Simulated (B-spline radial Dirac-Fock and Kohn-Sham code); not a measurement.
## Electron momentum distribution of Cf⁴⁷⁺: Compton profiles

System: californium as Cf⁴⁷⁺ in the configuration [Kr] 4d10 4f5.

Input file task.json (cfg lists n, l and occupation; rrms is the nuclear radius in fm):

```json
{"items": [{
  "Z": 98,
  "q": 47,
  "cfg": [[1, 0, 2], [2, 0, 2], [2, 1, 6], [3, 0, 2], [3, 1, 6], [3, 2, 10], [4, 0, 2], [4, 1, 6], [4, 2, 10], [4, 3, 5]],
  "A": 251,
  "rrms": 5.8435,
  "do": ["scatter"],
  "s": [0.0, 0.05, 0.1, 0.15, 0.2, 0.25, 0.3, 0.35, 0.4, 0.45, 0.5, 0.6, 0.7, 0.8, 0.9, 1.0, 1.1, 1.2, 1.4, 1.6, 1.8, 2.0, 2.5, 3.0, 3.5, 4.0, 5.0, 6.0],
  "pz": [0, 0.1, 0.14, 0.19, 0.27, 0.38, 0.52, 0.73, 1.0, 1.4, 2.0, 2.7, 3.8, 5.3, 7.4, 10.0, 14.0, 20.0, 28.0, 39.0, 54.0],
  "hv_scatter": [1000, 5000, 8047.8, 10000, 20000, 50000, 100000, 1000000]
}]}
```

Run with: `python xray_run.py task.json out`

Level of theory: the impulse approximation on relativistic Hartree-Fock (Dirac-Fock) wave functions, averaged over the configuration; a B-spline atomic structure program. pz is in atomic units of momentum; subshell profiles are per electron, for a selection of subshells; open shells are spread over both j values by their weights.

```
  pz  J total   J 4s1/2   J 4f5/2   J 4f7/2
   0    1.929    0.0963    0.0367    0.0371
0.73    1.923    0.0937    0.0367    0.0371
   1    1.917    0.0914    0.0367    0.0371
 1.4    1.906    0.0869    0.0367    0.0371
   2    1.881    0.0782    0.0367    0.0371
 2.7    1.840    0.0660    0.0367    0.0371
 3.8    1.748    0.0461    0.0367    0.0371
 5.3    1.572    0.0250    0.0363    0.0367
 7.4    1.265    0.0128    0.0341    0.0344
  10   0.9112    0.0116    0.0274    0.0274
  14   0.5674   0.00740    0.0146    0.0143
  20   0.3187   0.00160   0.00397   0.00378
  28   0.1618   0.00117  0.000620  0.000569
  39  0.07279  0.000466  5.87e-05  5.11e-05
  54  0.03038  6.65e-05  3.91e-06  3.15e-06
```

J(0) = 1.929. The 4d5/2 subshell gives the largest part, 15 %.

Mean momentum ⟨p⟩ by subshell (a.u.): 1s1/2 127, 2s1/2 44.9, 2p1/2 57.8, 2p3/2 44.6, 3s1/2 22.1, 3p1/2 26.2, 3p3/2 22.3, 3d3/2 26.7, 3d5/2 25.6, 4s1/2 12.6, 4p1/2 14.2, 4p3/2 12.7, 4d3/2 14.4, 4d5/2 14.0, 4f5/2 15.6, 4f7/2 15.4.

Values without a named source are computed, but for edge energies of neutral atoms, which are taken from tables.
